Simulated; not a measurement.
Reactions of `[CH3][SnH]([F])[SiH3]`.

Gas-phase electronic energies from the program, PBE0-D4/def2-TZVP geometries. CCSD(T)/CBS adds triple-zeta CCSD(T) − MP2 to the extrapolated MP2 energy (def2 sets, frozen cores). This one scheme is used for every species, atoms too. For atomizations the MP2-based limit and the directly extrapolated one differ by several kJ/mol either way, and by 10 to 25 for some Ge, Se and Sn compounds, so smaller differences from it don't rank the levels. Functionals use def2-TZVPP. No spin–orbit coupling; open shells (•) take unrestricted orbitals. Spin–orbit coupling would lower the free atoms: a little for C, F, Si; strongly for Sn. Elements past krypton have def2 core potentials. For I, Sn, Ti outer-core shells are correlated without core-valence functions, so the limit isn't a true one: a few kJ/mol of doubt a bond, and 10 to 20 or more in all where bonds break to atoms. Scalar relativity is left out up to krypton. One conformer a species, not always the lowest.

| reaction | ωB97X-V (kJ/mol) | B2PLYP (kJ/mol) | HF/CBS(def2) (kJ/mol) | CCSD(T)/CBS(def2) (kJ/mol) |
| --- | --- | --- | --- | --- |
| `[CH3][SnH]([F])[SiH3]` + `[OH][Al]([OH])[Cl]` → `[OH][Al]([Cl])[O][SiH3]` + `[CH3][SnH2][F]` | -80 | -83 | -113 | -77 |
| `[CH3][SnH]([F])[SiH3]` + HCl → `[F][SnH]([SiH3])[Cl]` + CH₄ | -117 | -119 | -133 | -113 |
| `[CH3][SnH]([F])[SiH3]` → C• + F• + 7 H• + Si• + Sn• | 3457 | 3381 | 2558 | 3457 |
| `[CH3][SnH]([F])[SiH3]` + `[OH][Ti]([F])([F])[F]` → `[F][Ti]([F])([F])[O][SiH3]` + `[CH3][SnH2][F]` | -84 | -91 | -116 | -84 |
| `[CH3][SnH]([F])[SiH3]` + HI → `[CH3][SnH]([F])[I]` + SiH₄ | -93 | -96 | -113 | -98 |
| `[CH3][SnH]([F])[SiH3]` → `C[SiH2][SnH2][F]` | -10 | -7 | -9 | -4 |
| `[CH3][SnH]([F])[SiH3]` + H₂ → `[CH3][SnH2][F]` + SiH₄ | 3 | 1 | -24 | 10 |
| `[CH3][SnH]([F])[SiH3]` + `OCF` → `FCO[SiH3]` + `[CH3][SnH2][F]` | -55 | -57 | -78 | -51 |
| `[CH3][SnH]([F])[SiH3]` → `[CH3][SnH2][F]` + `[SiH2]` | 272 | 259 | 238 | 266 |
| `[CH3][SnH]([F])[SiH3]` + H–F → `[F][SnH]([F])[SiH3]` + CH₄ | -89 | -89 | -102 | -76 |

Largest T1 diagnostic: 0.023, for `[OH][Ti]([F])([F])[F]`.

Wall times of runs on species here (2 to 11 atoms): PBE0-D4/def2-TZVPP single point (19 runs), 0.05 to 5.5 s each on 2 to 4 threads; wB97X-V/def2-TZVPP single point (19 runs), 0.15 to 14 s each on 2 to 4 threads; PBE0-D4/def2-TZVP relaxation (19 runs), 0.15 to 69 s each on 2 to 4 threads; CCSD(T)/def2-TZVPP single point (19 runs), 0.1 s to 10 min each on 2 to 4 threads, plus one NVIDIA H100 GPU for one of the runs; PBE0-D4/def2-TZVP vibrational analysis (18 runs), 0.15 s to 3.3 min each on 2 to 4 threads. They ran on various AMD EPYC, Arm Neoverse and Intel Xeon processors (where recorded). Some hosts and some GPUs were shared, so the times are rough. The program was a development build.
